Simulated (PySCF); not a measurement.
These 9 structures share the formula C7H9N. Level of theory: PBE0-D3(BJ)/def2-SVP geometry optimisation, gas phase (PySCF 2.14.0). One conformer each; no zero-point energy, no entropy. No frequencies were run at this level. Point groups hold within 0.08 Å.

Problem. Order them by energy at this level, lowest first, and give relative energies in kcal/mol.
A. `[NH2:1][CH2:2][c:3]1[cH:4][cH:5][cH:6][cH:7][cH:8]1` with H–N1–C2–C3 58° and -57°, N1–C2–C3–C4 -88°
B. `[CH2:1]=[C:2](/[CH:3]=[CH:4]\[C:5]#[N:6])[CH2:7][CH3:8]` with C1–C2–C3–C4 175°, C1–C2–C7–C8 101°
C. `CC1=CC=C(N)C=C1` (p-toluidine)
D. `[H]/[N:1]=[CH:2]\[CH:3]1[CH:4]=[CH:5][CH2:6][CH:7]=[CH:8]1` with N1–C2–C3–C4 -13°
E. `CC(C)=C1C[C@@H]1C#N`
F. `[CH2:1]=[CH:2]/[C:3]([CH3:4])=[CH:5]/[CH2:6][C:7]#[N:8]` with C1–C2–C3–C4 0°, C3–C5–C6–C7 -70°
G. `[CH3:1][C:2]1=[CH:3][CH2:4][C@H:5]([C:6]#[N:7])[CH2:8]1` with C2–C3–C4–C5 -16°, C3–C4–C5–C6 150°, C4–C5–C8–C2 -24°, C1–C2–C8–C5 -167°
H. `[CH3:1][CH2:2][c:3]1[cH:4][cH:5][n:6][cH:7][cH:8]1` with C1–C2–C3–C4 89°
I. `[CH2:1]=[CH:2]/[CH:3]=[C:4](\[CH:5]=[CH2:6])[N:7]=[CH2:8]` with C1–C2–C3–C4 179°, C3–C4–C5–C6 -175°, C3–C4–N7–C8 -51°

Solution. C (0.0), H (7.1), A (9.5), G (26.8), D (44.0), B (46.9), F (49.2), E (56.9), I (67.7).

As drawn, the lowest has an aromatic ring and an N–H bond, which the highest lacks; the highest has a C=N bond and a C=C bond outside aromatic rings, which the lowest lacks. Neighbours under 2.5 kcal/mol apart (CCc1ccncc1 and NCc1ccccc1; C=C(/C=C\C#N)CC and C=C/C(C)=C/CC#N) can change places with a better method, another conformer or zero-point energy.

| SMILES | E (Eh) | E rel (kcal/mol) | dipole (D) | point group | A, B, C (MHz) |
| --- | --- | --- | --- | --- | --- |
| Cc1ccc(N)cc1 | -326.31613 | 0.0 | 1.63 | Cs | 5478, 1453, 1158 |
| CCc1ccncc1 | -326.30485 | 7.1 | 2.70 | Cs | 4757, 1467, 1231 |
| NCc1ccccc1 | -326.30105 | 9.5 | 1.19 | Cs | 4592, 1468, 1214 |
| CC1=CC[C@H](C#N)C1 | -326.27335 | 26.8 | 4.26 | C1 | 5221, 1256, 1064 |
| [H]/N=C\C1C=CCC=C1 | -326.24604 | 44.0 | 2.63 | C1 | 3672, 1735, 1418 |
| C=C(/C=C\C#N)CC | -326.24140 | 46.9 | 3.87 | C1 | 3050, 1610, 1153 |
| C=C/C(C)=C/CC#N | -326.23773 | 49.2 | 3.66 | C1 | 4690, 1037, 956.9 |
| CC(C)=C1C[C@@H]1C#N | -326.22540 | 56.9 | 4.44 | C1 | 3567, 1303, 1067 |
| C=C/C=C(\C=C)N=C | -326.20823 | 67.7 | 1.22 | C1 | 3101, 1355, 959.6 |

Timing: 9 timed runs behind this (PBE0-D3(BJ)/def2-SVP geometry optimisation; inputs of 17 atoms) needed 36 s to 1.9 min of wall time each (median 60 s), on one thread of Arm Neoverse V1 or Intel Xeon 6975P-C (where recorded). Some hosts were shared with other jobs, which can slow a run.
